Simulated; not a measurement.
Question: The mean radii <r> (bohr) of the occupied orbitals of an atom or ion are listed with their occupations. All-electron calculation, Dirac Kohn-Sham, PBE, spin-unpolarised, spherical densities, finite nucleus; Fermi nuclear charge, rms radius of each element as measured or else 0.836 A^(1/3) + 0.57 fm. Program: a radial shooting solver on a logarithmic mesh with Libxc functionals.

| orbital | occ. | <r> |
|---|---|---|
| 1s1/2 | 2 | 0.01481 |
| 2s1/2 | 2 | 0.06148 |
| 2p1/2 | 2 | 0.05011 |
| 2p3/2 | 4 | 0.05966 |
| 3s1/2 | 2 | 0.1598 |
| 3p1/2 | 2 | 0.1505 |
| 3p3/2 | 4 | 0.1678 |
| 3d3/2 | 4 | 0.1452 |
| 3d5/2 | 6 | 0.1504 |
| 4s1/2 | 2 | 0.3494 |
| 4p1/2 | 2 | 0.3487 |
| 4p3/2 | 4 | 0.3837 |
| 4d3/2 | 4 | 0.3831 |
| 4d5/2 | 6 | 0.3938 |
| 4f5/2 | 6 | 0.3892 |
| 4f7/2 | 8 | 0.3946 |
| 5s1/2 | 2 | 0.7247 |
| 5p1/2 | 2 | 0.7524 |
| 5p3/2 | 4 | 0.8163 |
| 5d3/2 | 3 | 0.8898 |

Name the element and its charge. Open shells, if any, fill j = l - 1/2 first.

Answer: Z = 87, francium, charge +16: Fr16+ in [Xe] 4f14 5d3. The 1s radius gives Z: for a bare nucleus <r> = (2 gamma + 1)/(2Z) with gamma = sqrt(1 - (Z/c)^2), 0.01463 bohr for Z = 87, and screening makes it slightly larger (0.01481 here). The occupations add up to 71, and the charge is Z minus that.

Run time: the run behind this took 0.16 s of wall time on one thread (processor not recorded).
